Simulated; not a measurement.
Question: The mean radii <r> (bohr) of the occupied orbitals of an atom or ion are listed with their occupations. Method: scalar-relativistic Kohn-Sham, SCAN, spin-polarised, spherical densities, finite nucleus; meta-GGA in the generalised Kohn-Sham scheme; Fermi nuclear charge, rms radius of each element as measured or else 0.836 A^(1/3) + 0.57 fm; computed with a radial shooting solver on a logarithmic mesh with Libxc functionals.

| orbital | occ. | <r> |
|---|---|---|
| 1s down | 1 | 0.01124 |
| 1s up | 1 | 0.01124 |
| 2s up | 1 | 0.04710 |
| 2s down | 1 | 0.04710 |
| 2p up | 3 | 0.04576 |
| 2p down | 3 | 0.04576 |
| 3s up | 1 | 0.1221 |
| 3s down | 1 | 0.1221 |
| 3p up | 3 | 0.1294 |
| 3p down | 3 | 0.1294 |
| 3d up | 5 | 0.1188 |
| 3d down | 5 | 0.1188 |
| 4s up | 1 | 0.2612 |
| 4s down | 1 | 0.2612 |
| 4p up | 3 | 0.2870 |
| 4p down | 3 | 0.2870 |
| 4d up | 5 | 0.2965 |
| 4d down | 5 | 0.2964 |
| 4f up | 7 | 0.2845 |
| 4f down | 7 | 0.2844 |
| 5s up | 1 | 0.5228 |
| 5s down | 1 | 0.5217 |
| 5p up | 3 | 0.5908 |
| 5p down | 3 | 0.5905 |
| 5d up | 5 | 0.6635 |
| 5d down | 5 | 0.6652 |
| 6s up | 1 | 1.028 |
| 6s down | 1 | 1.035 |
| 5f up | 6 | 0.7864 |
| 6p up | 3 | 1.191 |
| 6p down | 3 | 1.194 |

Name the element and its charge. Open shells, if any, are filled with parallel spins first.

Answer: Z = 104, rutherfordium, charge +12: Rf12+ in [Rn] 5f6. The 1s radius gives Z: for a bare nucleus <r> = (2 gamma + 1)/(2Z) with gamma = sqrt(1 - (Z/c)^2), 0.01107 bohr for Z = 104, and screening makes it slightly larger (0.01124 here). The occupations add up to 92, and the charge is Z minus that.

The run behind this needed 0.32 s (wall time) on one thread of Arm Neoverse V2. The host was shared with other jobs, which can slow a run.
